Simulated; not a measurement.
Excited configurations of Sg+: one electron is placed in a higher orbital outside [Rn] 5f14 6d3 7s1. The ground configuration is [Rn] 5f14 6d3 7s2. Calculated with a radial shooting solver on a logarithmic mesh with Libxc functionals: scalar-relativistic Kohn-Sham, LDA (Slater exchange, Perdew-Wang correlation), spin-polarised, spherical densities, finite nucleus; open shells are filled with parallel spins first (spin-orbit coupling, left out, can overturn this in heavy ions); Fermi nuclear charge, rms radius 5.97 fm (estimated from 0.836 A^(1/3) + 0.57 fm). Excitation = E - E(ground); binding = E(ion) - E, where the ion is the core of charge +2; n* = 2/sqrt(2 binding) in atomic units, and the quantum defect is n - n*.

outer orbital  excitation (eV)  binding (eV)     n*  quantum defect  eigenvalue (eV)  <r> (bohr)
6f                      13.301         3.855  3.757           2.243           -2.634       7.448
7p                       5.982        11.175  2.207           4.793           -8.460       3.759
7d                      11.652         5.504  3.145           3.855           -4.080       6.346
7f                      14.527         2.629  4.550           2.450           -1.968       13.13

The Delta-SCF ionisation energy is 17.156 eV (NIST Atomic Spectra Database: 17.1 eV, semi-empirical). Self-interaction in the functional shifts the binding energies and quantum defects, so they are the method's values and not measured ones. Open shells are spherical and high-spin; term and fine-structure splittings are not resolved. Spin-orbit splitting is averaged out at the scalar-relativistic level.

Cost: 6 timed runs behind this needed 0.37 to 0.44 s of wall time each (median 0.39 s), on one thread (processor not recorded).
